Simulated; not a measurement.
Input (MP2/def2-TZVP):

Input:
```yaml
crystal:
  periodic: [false, false, false]
  atoms:
    - {symbol: N, position_ang: [-0.05786237, -0.03195295, -0.51104199]}
    - {symbol: N, position_ang: [-0.06063369, -0.00522076, 0.65553282]}
    - {symbol: H, position_ang: [0.82947243, 0.26021596, -1.01143575]}
basis:
  gaussian:
    orbitals: def2-TZVP
magnetization: {spin_polarized: true, initial_magnetization: 1}
correlation: {method: mp2, electrons: outside_noble_gas}
relax: {f_tol: 0.003, max_steps: 100}
```

Output:

```
Functional definition: HF
these checks for a lower state are left out or cut short: cluster_reference
integrals: 0.02 GiB planned
493 factors; integrals over basis functions are off by at most 3.0e-4 eV
mean field: 0.11 GiB planned
mean field evaluation 1: about -2977.9056 eV, gradient 1.2e1 eV
mean field evaluation 2: about -2977.9066 eV, gradient 1.2e1 eV
mean field evaluation 4: about -2978.7486 eV, gradient 2.5e0 eV
mean field evaluation 8: about -2978.8420 eV, gradient 3.8e-1 eV
mean field evaluation 16: about -2978.8742 eV, gradient 6.2e-4 eV
mean field -2978.87422494 eV, -109.4716086129 hartree, gradient 1.3e-6 eV, S^2 0.853868; 0 other end points of the search recorded, 0 dependent functions left out
2 core orbitals not correlated
reference -2978.87422494 eV, -109.4716086129 hartree; 6, 5 occupied and 60, 61 virtual orbitals, 493 factors
densities: 0.10 GiB planned
second order -9.65599345 eV of doubles, -0.00000000 eV of singles
the calculation of the forces begins
relax step   1: F+E_penalty+E_count = -2988.53021839 eV  Δ(F+E_penalty+E_count) = +0.000e0 eV  max|allowed force component| = 5.033e0 eV/Å  Δτ_max = 0.0000 Å  (62 SCF iters, accepted)
these checks for a lower state are left out or cut short: starts, cluster_reference, orbital_swaps, neighbouring_geometries, increment
integrals: 0.02 GiB planned
493 factors; integrals over basis functions are off by at most 2.7e-4 eV
mean field: 0.11 GiB planned
mean field -2978.81967471 eV, -109.4696039291 hartree, gradient 2.0e-6 eV, S^2 0.791771; 0 other end points of the search recorded, 0 dependent functions left out
2 core orbitals not correlated
reference -2978.81967471 eV, -109.4696039291 hartree; 6, 5 occupied and 60, 61 virtual orbitals, 493 factors
densities: 0.10 GiB planned
second order -9.73543611 eV of doubles, -0.00000000 eV of singles
the calculation of the forces begins
mean field evaluation 32: about -2978.8197 eV, gradient 2.0e-6 eV
relax step   2: F+E_penalty+E_count = -2988.55511082 eV  Δ(F+E_penalty+E_count) = -2.489e-2 eV  max|allowed force component| = 3.987e0 eV/Å  Δτ_max = 0.0276 Å  (51 SCF iters, accepted)
these checks for a lower state are left out or cut short: starts, cluster_reference, orbital_swaps, neighbouring_geometries, increment
integrals: 0.02 GiB planned
493 factors; integrals over basis functions are off by at most 2.8e-4 eV
mean field: 0.11 GiB planned
mean field -2978.86200007 eV, -109.4711593574 hartree, gradient 1.5e-6 eV, S^2 0.808023; 0 other end points of the search recorded, 0 dependent functions left out
2 core orbitals not correlated
reference -2978.86200007 eV, -109.4711593574 hartree; 6, 5 occupied and 60, 61 virtual orbitals, 493 factors
densities: 0.10 GiB planned
second order -9.73505262 eV of doubles, -0.00000000 eV of singles
the calculation of the forces begins
relax step   3: F+E_penalty+E_count = -2988.59705269 eV  Δ(F+E_penalty+E_count) = -4.194e-2 eV  max|allowed force component| = 2.868e-1 eV/Å  Δτ_max = 0.0144 Å  (46 SCF iters, accepted)
these checks for a lower state are left out or cut short: starts, cluster_reference, orbital_swaps, neighbouring_geometries, increment
integrals: 0.02 GiB planned
493 factors; integrals over basis functions are off by at most 2.9e-4 eV
mean field: 0.11 GiB planned
mean field -2978.85943183 eV, -109.4710649764 hartree, gradient 1.6e-6 eV, S^2 0.809421; 0 other end points of the search recorded, 0 dependent functions left out
2 core orbitals not correlated
reference -2978.85943183 eV, -109.4710649764 hartree; 6, 5 occupied and 60, 61 virtual orbitals, 493 factors
densities: 0.10 GiB planned
second order -9.73965780 eV of doubles, -0.00000000 eV of singles
the calculation of the forces begins
relax step   4: F+E_penalty+E_count = -2988.59908963 eV  Δ(F+E_penalty+E_count) = -2.037e-3 eV  max|allowed force component| = 1.787e-1 eV/Å  Δτ_max = 0.0048 Å  (44 SCF iters, accepted)
these checks for a lower state are left out or cut short: starts, cluster_reference, orbital_swaps, neighbouring_geometries, increment
integrals: 0.02 GiB planned
493 factors; integrals over basis functions are off by at most 2.9e-4 eV
mean field: 0.11 GiB planned
mean field -2978.84275785 eV, -109.4704522187 hartree, gradient 2.2e-6 eV, S^2 0.806516; 0 other end points of the search recorded, 0 dependent functions left out
2 core orbitals not correlated
reference -2978.84275785 eV, -109.4704522187 hartree; 6, 5 occupied and 60, 61 virtual orbitals, 493 factors
densities: 0.10 GiB planned
second order -9.75829899 eV of doubles, -0.00000000 eV of singles
the calculation of the forces begins
relax step   5: F+E_penalty+E_count = -2988.60105684 eV  Δ(F+E_penalty+E_count) = -1.967e-3 eV  max|allowed force component| = 5.762e-2 eV/Å  Δτ_max = 0.0111 Å  (48 SCF iters, accepted)
these checks for a lower state are left out or cut short: starts, cluster_reference, orbital_swaps, neighbouring_geometries, increment
integrals: 0.02 GiB planned
493 factors; integrals over basis functions are off by at most 2.9e-4 eV
mean field: 0.11 GiB planned
mean field evaluation 64: about -2978.8433 eV, gradient 2.7e-2 eV
mean field -2978.84328834 eV, -109.4704717139 hartree, gradient 8.5e-6 eV, S^2 0.806875; 0 other end points of the search recorded, 0 dependent functions left out
2 core orbitals not correlated
reference -2978.84328834 eV, -109.4704717139 hartree; 6, 5 occupied and 60, 61 virtual orbitals, 493 factors
densities: 0.10 GiB planned
second order -9.75777744 eV of doubles, -0.00000000 eV of singles
the calculation of the forces begins
relax step   6: F+E_penalty+E_count = -2988.60106578 eV  Δ(F+E_penalty+E_count) = -8.938e-6 eV  max|allowed force component| = 3.292e-3 eV/Å  Δτ_max = 0.0002 Å  (31 SCF iters, accepted)
these checks for a lower state are left out or cut short: starts, cluster_reference, orbital_swaps, neighbouring_geometries, increment
integrals: 0.02 GiB planned
493 factors; integrals over basis functions are off by at most 2.9e-4 eV
mean field: 0.11 GiB planned
mean field -2978.84329448 eV, -109.4704719397 hartree, gradient 1.7e-6 eV, S^2 0.806858; 0 other end points of the search recorded, 0 dependent functions left out
2 core orbitals not correlated
reference -2978.84329448 eV, -109.4704719397 hartree; 6, 5 occupied and 60, 61 virtual orbitals, 493 factors
densities: 0.10 GiB planned
second order -9.75777036 eV of doubles, -0.00000000 eV of singles
the calculation of the forces begins
relax step   7: F+E_penalty+E_count = -2988.60106484 eV  Δ(F+E_penalty+E_count) = +9.331e-7 eV  max|allowed force component| = 1.995e-4 eV/Å  Δτ_max = 0.0000 Å  (30 SCF iters, accepted)
these checks for a lower state are left out or cut short: cluster_reference
integrals: 0.02 GiB planned
493 factors; integrals over basis functions are off by at most 2.9e-4 eV
mean field: 0.11 GiB planned
mean field evaluation 96: about -2978.7300 eV, gradient 1.0e0 eV
mean field -2978.84329448 eV, -109.4704719397 hartree, gradient 1.7e-6 eV, S^2 0.806858; 3 other end points of the search recorded, 0 dependent functions left out
2 core orbitals not correlated
reference -2978.84329448 eV, -109.4704719397 hartree; 6, 5 occupied and 60, 61 virtual orbitals, 493 factors
densities: 0.10 GiB planned
second order -9.75777036 eV of doubles, -0.00000000 eV of singles
the calculation of the forces begins
Total energy: -2988.60106484 eV, -109.8290633864 hartree
Atom 0 at    -0.040306    -0.025485    -0.491969 Å, force     0.000057     0.000015    -0.000199 eV/Å
Atom 1 at    -0.072712    -0.009516     0.648919 Å, force    -0.000002     0.000003     0.000160 eV/Å
Atom 2 at     0.823994     0.258043    -1.023895 Å, force    -0.000055    -0.000018     0.000040 eV/Å
Dipole moment:     0.280528     0.088584    -0.317652 e Å
Checks for a lower state left out: cluster_reference
```

It need not be the lowest isomer of its formula.
